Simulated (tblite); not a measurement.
Species: C15H12S.
Structure used (GFN2-xTB), in Å, numbered top down from 1:
```
atom  x, y, z in Å
S1     6.753    0.615    0.635
C2     5.615   -0.054   -0.324
C3     4.201    0.079   -0.156
C4     3.651    0.847    0.880
C5     2.290    0.954    1.024
C6     1.408    0.302    0.148
C7    -0.013    0.444    0.366
C8    -0.993   -0.129   -0.352
C9    -2.418   -0.005   -0.123
C10   -2.970    0.733    0.929
C11   -4.338    0.804    1.100
C12   -5.191    0.144    0.229
C13   -4.662   -0.591   -0.820
C14   -3.295   -0.664   -0.992
C15    1.963   -0.461   -0.890
C16    3.324   -0.570   -1.039
H17    5.946   -0.658   -1.165
H18    4.320    1.351    1.561
H19    1.884    1.548    1.830
H20   -0.271    1.077    1.206
H21   -0.735   -0.761   -1.192
H22   -2.327    1.254    1.620
H23   -4.745    1.379    1.920
H24   -6.260    0.202    0.367
H25   -5.319   -1.110   -1.503
H26   -2.889   -1.239   -1.814
H27    1.316   -0.973   -1.586
H28    3.733   -1.165   -1.843
```

The geometry is computed with GFN2-xTB (gas phase).

Take the most abundant isotopes and a rigid rotor. The values belong to one conformer with, in the numbering `[S:1]=[CH:2][c:3]1[cH:4][cH:5][c:6](/[CH:7]=[CH:8]/[c:9]2[cH:10][cH:11][cH:12][cH:13][cH:14]2)[cH:15][cH:16]1`, S1–C2–C3–C4 1°, C5–C6–C7–C8 -178°, C7–C8–C9–C10 -1°.

(1) Give the principal moments of inertia and the rotational constants in MHz.

(2) What kind of rotor is it?

(3) Is it planar, by Δ = Ic − Ia − Ib?

## Answers

(1) Ia = 201.42, Ib = 3619.75, Ic = 3820.60 u·Å²; 505379 MHz·u·Å²/I gives A = 2509, B = 139.6, C = 132.3 MHz.

(2) A near-prolate asymmetric top. Ray's parameter κ = (2B − A − C)/(A − C) = -0.994; −1 is the prolate and +1 the oblate limit.

(3) Not planar: Δ = Ic − Ia − Ib = -0.57 u·Å². For a rigid frame Δ = −2 Σ m c², so Σ m c² = 0.28 u·Å² lies off the ab plane: 0.02 from hydrogen and 0.26 from heavier atoms. The atom farthest from that plane is 0.08 Å away.

Its lowest GFN2-xTB frequency is 8 cm⁻¹, too small to tell a flat minimum from a shallow saddle. These are rigid-rotor constants of the computed structure; measured ground-state constants (B0) also hold zero-point vibration.

Wall times with 28 atoms in the input: GFN2-xTB geometry optimisation, 0.85 s; GFN2-xTB harmonic vibrations run, 1.6 s. They ran on 2 threads of Arm Neoverse V2. This isn't a like-for-like benchmark. The hosts were shared, so the times are rough.
